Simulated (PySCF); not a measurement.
Species: CH₆BPS.
Bonds: C1–S2, S2–B3, B3–P4. Hydrogens: H5, H6, H7 on C1; H8 on B3; H9, H10 on P4.

Method: PySCF 2.14.0, PBE0-D3(BJ)/def2-SVP geometry optimisation, gas phase.

List the bond lengths, angles and torsions at this level.

```tsv
bond	length (Å)
C1–S2	1.815
S2–B3	1.767
B3–P4	1.900
C1–H5, C1–H6, C1–H7	1.099
B3–H8	1.207
P4–H9, P4–H10	1.423
```

Bonds in one row agree within 0.01 Å and their mean is given. A selection of angles:
```tsv
angle	degrees
S2–C1–H5	107.3
S2–C1–H6	110.8
H5–C1–H6	109.0
C1–S2–B3	106.0
S2–B3–P4	126.1
S2–B3–H8	113.8
P4–B3–H8	119.6
B3–P4–H9	98.8
B3–P4–H10	101.0
H9–P4–H10	97.0
```

Dihedral angles: C1–S2–B3–P4 6° (synperiplanar). The mirror-image conformer, all signs reversed, is as good.

Of the pairs four or more bonds apart, C1···H10 is among the closest relative to their van der Waals radii: 2.95 Å, 102 % of the sum of Bondi's values. P4 (three-coordinate phosphorus) is pyramidal (angles 101.0°, 98.8° and 97.0°, sum 296.8°, 0.74 Å off the plane of its three neighbours). B3 (three-coordinate boron) is planar (angles 126.1°, 119.6° and 113.8°, sum 359.5°, 0.06 Å off the plane of its three neighbours). S2 (sulfur bonded to B and C) is bent (angle 106.0°).

Stationary, but not proved a minimum. One conformer, not necessarily the lowest (C1–S2–B3–P4 6°, S2–B3–P4–H -146° and -47°).

Timing: the PBE0-D3(BJ)/def2-SVP geometry optimisation behind this (10 atoms in its input) needed 16 s on one thread (processor not recorded).
